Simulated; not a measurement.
Reactions of CH₆F₂SiSn, SMILES `C[Si](F)(F)[SnH3]`.

Calculated with an electronic-structure code (gas phase, PBE0-D4/def2-TZVP geometries, no zero-point term in ΔE). CBS: MP2 limit from def2 TZ/QZ plus the TZ coupled-cluster correction, frozen cores. This one scheme is used for every species. Functionals use def2-TZVPP. B3LYP here is the variant with VWN-RPA as its local correlation; programs differ in this. Elements past krypton have def2 core potentials. For Ge, Sn outer-core shells are correlated without core-valence functions, which leaves a few kJ/mol of doubt a bond. Scalar relativity is left out up to krypton. Each species was taken in one conformer, which may not be the lowest.

```
                                                                                           reaction  HF/CBS(def2) (kJ/mol)  B3LYP-D4 (kJ/mol)  CCSD(T)/CBS(def2) (kJ/mol)
                                              `C[Si](F)(F)[SnH3]` + H–F → `F[Si](F)(F)[SnH3]` + CH₄                   -176               -154                        -149
                          `C[Si](F)(F)[SnH3]` + `B[SiH](C)Cl` → `B[SiH](Cl)[SnH3]` + `C[Si](C)(F)F`                     29                -28                         -33
`C[Si](F)(F)[SnH3]` + `[F][Ge]([F])([F])[SiH3]` → `F[Si](F)(F)[SnH3]` + `[CH3][Ge]([F])([F])[SiH3]`                    -73                -70                         -77
                                                 `C[Si](F)(F)[SnH3]` + H₂ → `C[SiH](F)F` + `[SnH4]`                    -43                 -6                          -5
                                        `C[Si](F)(F)[SnH3]` + ethanol → `CCO[Si](C)(F)F` + `[SnH4]`                   -140               -116                        -112
                                 `C[Si](F)(F)[SnH3]` + `FC[SiH3]` → `FC[SiH2][SnH3]` + `C[SiH](F)F`                    -19                -14                         -18
                                   `C[Si](F)(F)[SnH3]` + `F[SiH3]` → `F[SiH2][SnH3]` + `C[SiH](F)F`                    -10                 -4                          -5
                                                          `C[Si](F)(F)[SnH3]` → `FC[SiH2][SnH2][F]`                    348                335                         347
                                             `C[Si](F)(F)[SnH3]` + HCl → `C[Si](F)(F)Cl` + `[SnH4]`                   -116                -94                         -93
                              `C[Si](F)(F)[SnH3]` + `COC(C)=N` → `CO[C](=N)[SnH3]` + `C[Si](C)(F)F`                     23                 17                          15
```

Largest T1 diagnostic: 0.014, for `CO[C](=N)[SnH3]`.

Wall times of runs on species here (2 to 15 atoms): PBE0-D4/def2-TZVPP single point (23 runs), 0.05 to 7 s each on 2 to 4 threads, plus one NVIDIA H100 GPU for one of the runs; B3LYP-D4/def2-TZVPP single point (23 runs), 0.1 to 12 s each on 2 to 4 threads, plus one NVIDIA H100 GPU for one of the runs; PBE0-D4/def2-TZVP relaxation (23 runs), 0.15 s to 3.1 min each on 2 to 4 threads, plus one NVIDIA H100 GPU for 4 of the runs; CCSD(T)/def2-TZVPP single point (23 runs), 0.1 s to 9.5 min each on 2 to 4 threads, plus one NVIDIA H100 GPU for 5 of the runs; PBE0-D4/def2-TZVP vibrational analysis (16 runs), 0.15 s to 2.7 min each on 2 to 4 threads. They ran on various AMD EPYC, Arm Neoverse and Intel Xeon processors (where recorded). Some hosts and some GPUs were shared, so the times are rough. The program was a development build.
